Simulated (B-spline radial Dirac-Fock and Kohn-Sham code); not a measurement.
Fm³⁺ 5p3/2: cross section and angular parameters

System: the Fm³⁺ ion, configuration 1s2 2s2 2p6 3s2 3p6 3d10 4s2 4p6 4d10 4f14 5s2 5p6 5d10 5f11 6s2 6p6; threshold 302.1 eV (orbital energy of the model). Level of theory: Dirac-Hartree-Slater photoionisation with a Latter tail; cross sections with all multipoles, angular parameters from the dipole term and its interference with E2; a radial atomic solver.

Input file task.json (cfg lists n, l and occupation; rrms is the nuclear radius in fm):

```json
{"items": [{
  "Z": 100,
  "q": 3,
  "cfg": [[1, 0, 2], [2, 0, 2], [2, 1, 6], [3, 0, 2], [3, 1, 6], [3, 2, 10], [4, 0, 2], [4, 1, 6], [4, 2, 10], [4, 3, 14], [5, 0, 2], [5, 1, 6], [5, 2, 10], [5, 3, 11], [6, 0, 2], [6, 1, 6]],
  "A": 257,
  "rrms": 5.8852,
  "do": "xps",
  "hv": [55.3, 67.7, 100, 131.0, 145.0, 150, 221.0, 277.0, 300, 386.0, 400, 498.0, 499.0, 596.0, 603.0, 700.0, 728.0, 737.0, 800, 1486.9, 2000, 2680.0, 2984.4, 3500.0, 3720.0, 7390.0, 8370.0, 10700.0, 11400.0, 12000.0]
}]}
```

Run with: `python xray2_run.py task.json out`

For linearly polarised light dσ/dΩ = σ/(4π) [1 + β P₂(cos θ) + (δ + γ cos²θ) sin θ cos φ], with θ from the polarisation vector and φ the angle between the beam and the projection of the electron momentum on the plane normal to the polarisation.

| hν (eV) | σ (kb) | β | γ | δ |
| --- | --- | --- | --- | --- |
| 386 | 198 | -0.613 | -0.081 | 0.042 |
| 400 | 191 | -0.563 | -0.107 | 0.050 |
| 498 | 152 | -0.222 | -0.117 | 0.076 |
| 499 | 152 | -0.218 | -0.117 | 0.076 |
| 596 | 126 | 0.070 | -0.020 | 0.076 |
| 603 | 124 | 0.088 | -0.012 | 0.076 |
| 700 | 105 | 0.305 | 0.091 | 0.068 |
| 728 | 101 | 0.358 | 0.118 | 0.066 |
| 737 | 99.4 | 0.374 | 0.126 | 0.065 |
| 800 | 90.3 | 0.480 | 0.179 | 0.059 |
| 1486.9 | 39.2 | 1.077 | 0.378 | 0.012 |
| 2000 | 24.9 | 1.268 | 0.324 | -0.002 |
| 2680 | ? | ? | ? | ? |
| 2984.4 | 12.9 | 1.464 | 0.164 | -0.008 |
| 3500 | 9.74 | 1.526 | 0.091 | -0.007 |
| 3720 | 8.73 | 1.547 | 0.065 | -0.006 |
| 7390 | 2.35 | 1.722 | -0.024 | 0.016 |
| 8370 | 1.82 | 1.741 | 0.025 | 0.021 |
| 10700 | 1.07 | 1.769 | 0.197 | 0.030 |
| 11400 | 0.935 | 1.775 | 0.258 | 0.033 |
| 12000 | 0.834 | 1.778 | 0.312 | 0.035 |

Q: Give the values at 2680 eV.

A: σ = 15.5 kb, β = 1.417, γ = 0.213, δ = -0.008.

Values without a named source are computed, but for edge energies of neutral atoms, which are taken from tables.
